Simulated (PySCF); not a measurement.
- shielding tensors at PBE0/pcSseg-1 (GIAO)
- coordinates at the GFN2-xTB level
- code: PySCF
- non-relativistic Hamiltonian, averaged over atoms made equivalent by symmetry, fast rotation or ring inversion, single conformer, no solvent

Chemical shifts δ = σref − σ; 1H and 13C against TMS, all at this level. Acid and N–H amide carbonyl carbons lie up to 10 ppm further downfield in solution (hydrogen bonding). Shifts are as computed. Against solution values, carbons near 30 ppm lie about +3 ppm off and those near 130 ppm about +5 ppm. Of 1309 compounds with measured shifts, 239 miss one by over three times the rms of a fit or turn the order of signals round; such compounds aren't used in these exercises. OH and NH positions are gas-phase values without hydrogen bonding to other molecules.

(1) Order these molecules by the shift of their most deshielded carbon-bound hydrogen, lowest δ first.
A. C#CC(=C)[SiH2]NC(C)=O
B. C#CC1=C[Si@@](F)(C#C)[SiH2]1
C. C=C(C)[C@@]1(C2CC2)C[SiH2]1
D. N#CCC1=C[SiH2]CCO1
E. N#C[C@@H]1C[SiH2][C@]12C[C@H]2O

(2) Order these molecules by the shift of their most shielded carbon-bound hydrogen, lowest δ first.
A. C#CC1=C[Si@@](F)(C#C)[SiH2]1
B. C=C(C)[C@@]1(C2CC2)C[SiH2]1
C. N#C[C@@H]1C[SiH2][C@]12C[C@H]2O
D. C#CCC(=O)C(=C)[SiH2]N
E. CC#CC1=C(CF)C1

(3) How many 13C and 1H signals does each give (equivalence by symmetry and fast rotation, but not about amide C–N or C=N bonds)? `C#CCC(=O)C(=C)[SiH2]N`, `N#CCC1=C[SiH2]CCO1`, `C=C(C)[C@@]1(C2CC2)C[SiH2]1`, `CC#CC1=C(CF)C1`, `C#CC1=C[Si@@](F)(C#C)[SiH2]1`, `N#C[C@@H]1C[SiH2][C@]12C[C@H]2O`, `C#CC(=C)[SiH2]NC(C)=O`

## Answers

(1) E (3.53 ppm, hydrogen on a three-membered-ring carbon), D (4.79 ppm, hydrogen on a β carbon of an enol-ether or enamine type C=C), C (5.60 ppm, hydrogen on a terminal =CH2 carbon), A (6.92 ppm, hydrogen on a terminal =CH2 carbon), B (7.81 ppm, hydrogen on an alkene CH).

(2) B (-0.40 ppm, hydrogen on a three-membered-ring carbon), C (0.79 ppm, hydrogen on a three-membered-ring carbon), E (1.31 ppm, hydrogen on a three-membered-ring carbon), D (1.66 ppm, hydrogen on a terminal alkyne carbon), A (2.29 ppm, hydrogen on a terminal alkyne carbon).

(3) C#CCC(=O)C(=C)[SiH2]N: 6 C, 6 H; N#CCC1=C[SiH2]CCO1: 6 C, 5 H; C=C(C)[C@@]1(C2CC2)C[SiH2]1: 8 C, 12 H; CC#CC1=C(CF)C1: 7 C, 3 H; C#CC1=C[Si@@](F)(C#C)[SiH2]1: 6 C, 5 H; N#C[C@@H]1C[SiH2][C@]12C[C@H]2O: 6 C, 9 H; C#CC(=C)[SiH2]NC(C)=O: 6 C, 6 H.

Run times: 7 timed runs behind this (PBE0/pcSseg-1 NMR shielding; inputs of 14 to 23 atoms) needed 30 to 95 s of wall time each (median 71 s), on one thread of Arm Neoverse N1 or Intel Xeon 6975P-C. The hosts were shared, so the times are rough.
